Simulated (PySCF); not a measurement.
Compound: C5H13AsGe.
Z-matrix (Å and degrees, PBE0-D3(BJ)/def2-SVP geometry), rows numbered from 1:
```
C 
C   1  1.3356
Ge  2  1.9451  1  123.81
As  3  2.4239  2  109.53  1     3.91
C   4  2.0044  3   96.75  2    94.93
C   5  1.5215  4  109.53  3   -74.62
C   5  1.5215  4  109.26  3   162.13
H   1  1.0965  2  121.82  3     0.41
H   1  1.0962  2  121.99  3   179.96
H   2  1.0979  1  118.64  3  -179.98
H   3  1.5480  2  109.12  1   125.16
H   3  1.5443  2  109.52  1  -117.05
H   4  1.5265  3   91.69  2  -169.25
H   5  1.1015  4  107.29  3    43.74
H   6  1.1028  5  110.52  4  -179.13
H   6  1.1012  5  112.32  4    60.74
H   6  1.1029  5  111.27  4   -59.93
H   7  1.1007  5  112.05  4   -59.26
H   7  1.1033  5  110.46  4  -179.22
H   7  1.1024  5  111.31  4    61.47
```

Computed at PBE0/pcSseg-1 (PySCF, non-relativistic), with Q(73Ge) = −0.196 b, Q(75As) = 0.314 b: Ge3, 73Ge (I = 9/2): χzz = -21.66 MHz, η = 0.138; As4, 75As (I = 3/2): χzz = -161.8 MHz, η = 0.190.

**Question.** Where would the pure quadrupole (NQR) lines of 73Ge at Ge3 fall for the rigid, isolated species?

**Answer.** From the eigenvalues of H = χ/[4I(2I − 1)] × [3Iz² − I(I + 1) + η(Ix² − Iy²)], steps between neighbouring levels, labelled as for η = 0: ±1/2↔±3/2 1.045 MHz, ±3/2↔±5/2 1.766 MHz, ±5/2↔±7/2 2.698 MHz, ±7/2↔±9/2 3.605 MHz (germanium bonded to As, C and 2 H).

**Question.** Find the zero-field quadrupole resonance frequencies of 75As at As4.

**Answer.** From ν = (|χ|/2)√(1 + η²/3): ν = 81.40 MHz (arsenic bonded to C, Ge and H).

In a crystal, neighbours and librations shift these lines. The calculation is non-relativistic, for germanium and arsenic too. The basis is small and wasn't made for field gradients, so the couplings can be 20 % off.

The run behind these numbers computed NMR shieldings as well. Hardware: an Arm Neoverse N1 with one thread, shared host with 64 logical CPUs at a one-minute load of 61. Cost: 2.1 min (grids of density and orbitals included), 1.1 GiB resident at most.

One conformer stands for the species.
